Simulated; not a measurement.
`[F][GeH2][SiH3]` + silanol → disiloxane + `[F][GeH3]` at 400 K and 1 bar (cleavage of the Si–Ge bond).

Program: an electronic-structure code. Geometries: PBE0-D4/def2-TZVP. ΔE: electronic, gas phase. CCSD(T)/CBS is the MP2 limit (def2-TZVPP, def2-QZVPP) plus CCSD(T) − MP2 in def2-TZVPP, frozen cores. For Ge outer-core shells are correlated without core-valence functions, which leaves a few kJ/mol of doubt a bond. Scalar relativity is left out up to krypton.

| species | CCSD(T)/CBS energy (Eh) | H − E (kJ/mol) | S (J/(mol·K)) |
| --- | --- | --- | --- |
| `[F][GeH2][SiH3]` | -2468.01111 | 140.2 | 355.1 |
| `O[SiH3]` | -366.69042 | 120.0 | 276.4 |
| `[SiH3]O[SiH3]` | -657.01000 | 172.0 | 360.5 |
| `[F][GeH3]` | -2177.72589 | 83.8 | 268.6 |

H − E and S are ideal-gas, rigid-rotor, harmonic terms from PBE0-D4/def2-TZVP. 1 Eh = 2625.50 kJ/mol, R = 8.31446 J/(mol·K).

Question: By hand: ΔE, ΔH, ΔS and ΔG.

Answer: ΔE = (-657.01000) + (-2177.72589) − (-2468.01111) − (-366.69042) = -0.03436 Eh = -90.2 kJ/mol. Δ(H − E) = 172.0 + 83.8 − 140.2 − 120.0 = -4.4, so ΔH = -94.6 kJ/mol. ΔS = 360.5 + 268.6 − 355.1 − 276.4 = -2.4 J/(mol·K). ΔG = -94.6 − 400 × (-2.4)/1000 = -93.6 kJ/mol.

Question: By hand: the equilibrium constant, and the temperature at which ΔG would vanish if ΔH and ΔS stayed fixed.

Answer: log₁₀ K = −ΔG/(RT ln 10) = 12.2. ΔG = 0 at ΔH/ΔS = 39417 K, far beyond where these terms or the molecules hold.

The number of gas molecules stays the same, so ΔS is small and ΔH decides. A doubt of 5 kJ/mol in ΔE shifts log₁₀ K by 0.7 here. Modes under 60 cm⁻¹, often nearly free rotors, make the harmonic entropy too high. These are equilibria of isolated gas molecules and say nothing of rates. Largest T1 diagnostic: 0.012 (customary marks: 0.02 for closed shells, 0.045 for open ones).

Wall times of runs on species here (5 to 9 atoms): PBE0-D4/def2-TZVPP single point (4 runs), 1 to 2.6 s each on 2 to 4 threads; PBE0-D4/def2-TZVP relaxation (4 runs), 6 to 20 s each on 2 to 4 threads; CCSD(T)/def2-TZVPP single point (4 runs), 5.5 to 17 s each on 2 to 4 threads, plus one NVIDIA H100 GPU for one of the runs; PBE0-D4/def2-TZVP vibrational analysis (4 runs), 22 to 82 s each on 2 to 4 threads. They ran on AMD EPYC 7R13 or Arm Neoverse V2 (where recorded). Some hosts and some GPUs were shared, and the program was a development build.
